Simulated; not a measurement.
Values are calculated unless marked as measured or tabulated.
Species: Th XXVIII. Configuration: [Kr] 4d10 4f14 5s2 5p1. Code: a radial shooting solver on a logarithmic mesh with Libxc functionals. Model: Dirac Kohn-Sham, PBE, spin-unpolarised, spherical densities, point nucleus; open shells are shared between the two j in proportion to 2j + 1.

Unscreened Slater integrals over Kohn-Sham orbitals (cm^-1). Large and small components are both included. Empty in this configuration: 5d3/2.

\begin{tabular}{lr}
integral & value \\ \hline
F0(5p3/2,5p3/2) & 276320 \\
F2(5p3/2,5p3/2) & 148750 \\
F0(5p3/2,5p1/2) & 286300 \\
G2(5p3/2,5p1/2) & 147000 \\
F0(5p3/2,5s1/2) & 289240 \\
G1(5p3/2,5s1/2) & 188270 \\
F0(5p3/2,4f7/2) & 337360 \\
F2(5p3/2,4f7/2) & 111340 \\
G2(5p3/2,4f7/2) & 33970 \\
G4(5p3/2,4f7/2) & 31972 \\
F0(5p3/2,5d3/2) & 269690 \\
F2(5p3/2,5d3/2) & 143450 \\
G1(5p3/2,5d3/2) & 182010 \\
G3(5p3/2,5d3/2) & 116550 \\
F0(5p1/2,5p1/2) & 298230 \\
F0(5p1/2,5s1/2) & 301710 \\
G1(5p1/2,5s1/2) & 208520 \\
F0(5p1/2,4f7/2) & 358720 \\
G4(5p1/2,4f7/2) & 39328 \\
F0(5p1/2,5d3/2) & 278730 \\
G1(5p1/2,5d3/2) & 177650 \\
F0(5s1/2,5s1/2) & 305390 \\
F0(5s1/2,4f7/2) & 365130 \\
G3(5s1/2,4f7/2) & 43832 \\
F0(5s1/2,5d3/2) & 281380 \\
G2(5s1/2,5d3/2) & 136130 \\
F0(4f7/2,4f7/2) & 553700 \\
F2(4f7/2,4f7/2) & 287520 \\
F4(4f7/2,4f7/2) & 186130 \\
F6(4f7/2,4f7/2) & 135680 \\
F0(4f7/2,5d3/2) & 326120 \\
F2(4f7/2,5d3/2) & 102930 \\
G3(4f7/2,5d3/2) & 32785 \\
G5(4f7/2,5d3/2) & 27710 \\
F0(5d3/2,5d3/2) & 263730 \\
F2(5d3/2,5d3/2) & 139680 \\
\end{tabular}

Timing: the calculation behind this needed 0.14 s of wall time on one thread (processor not recorded).
